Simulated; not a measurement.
Reactions of CH6BFOSSi, SMILES `C[Si](O)(S)BF`.

Isolated molecules relaxed with PBE0-D4/def2-TZVP; ΔE leaves out vibrations. CBS: MP2 limit from def2 TZ/QZ plus the TZ coupled-cluster correction, frozen cores. This one scheme is used for every species. Functionals use def2-TZVPP. For Se outer-core shells are correlated without core-valence functions, which leaves a few kJ/mol of doubt a bond. Scalar relativity is left out up to krypton. One conformer a species, not always the lowest. Close contacts that the SMILES don't draw, and that count in the energies: S···Al 2.50 Å in `C[Si](O)([AlH2])S`.

| reaction | CCSD(T)/CBS(def2) (kcal/mol) |
| --- | --- |
| `C[Si](O)(S)BF` + `C#[C][AlH2]` → `C#CBF` + `C[Si](O)([AlH2])S` | -4.5 |
| `C[Si](O)(S)BF` + `[F][AlH2]` → `C[Si](O)([AlH2])S` + `FBF` | -1.2 |
| `C[Si](O)(S)BF` + `CCF` → `CC(F)BF` + `C[SiH](O)S` | -6.6 |
| `C[Si](O)(S)BF` + `CC(F)Cl` → `C[Si](O)(S)Cl` + `CC(F)BF` | -44.7 |
| `C[Si](O)(S)BF` + `FC(F)(F)O[SiH3]` → `FBOC(F)(F)F` + `C[Si](O)([SiH3])S` | -17.9 |
| `C[Si](O)(S)BF` + `N=C(N)Cl` → `N=C(N)BF` + `C[Si](O)(S)Cl` | ? |
| `C[Si](O)(S)BF` + `C[SeH]` → `C[Se]BF` + `C[SiH](O)S` | -26.6 |
| `C[Si](O)(S)BF` + `N[SiH2][SiH3]` → `N[SiH2]BF` + `C[Si](O)([SiH3])S` | ? |
| `C[Si](O)(S)BF` + `N#[C][AlH2]` → `N#CBF` + `C[Si](O)([AlH2])S` | ? |
| `C[Si](O)(S)BF` + `C=N` → `C=NBF` + `C[SiH](O)S` | -28.7 |

Task: Fill in the missing values. (Estimate.)

Result: The calculation gave: `C[Si](O)(S)BF` + `N=C(N)Cl` → `N=C(N)BF` + `C[Si](O)(S)Cl`: -47.0 kcal/mol; `C[Si](O)(S)BF` + `N[SiH2][SiH3]` → `N[SiH2]BF` + `C[Si](O)([SiH3])S`: 0.0 kcal/mol; `C[Si](O)(S)BF` + `N#[C][AlH2]` → `N#CBF` + `C[Si](O)([AlH2])S`: -0.4 kcal/mol.

Largest T1 diagnostic: 0.015, for `N#CBF`.

Wall-clock times of runs on species here (4 to 13 atoms): PBE0-D4/def2-TZVPP single point (24 runs), 0.3 to 7.5 s each on 2 to 4 threads, plus one NVIDIA H100 GPU for one of the runs; PBE0-D4/def2-TZVP vibrational analysis (19 runs), 3 s to 3.7 min each on 2 to 4 threads. They ran on various AMD EPYC, Arm Neoverse and Intel Xeon processors (where recorded). Some hosts and some GPUs were shared, so the times are rough. The program was a development build.
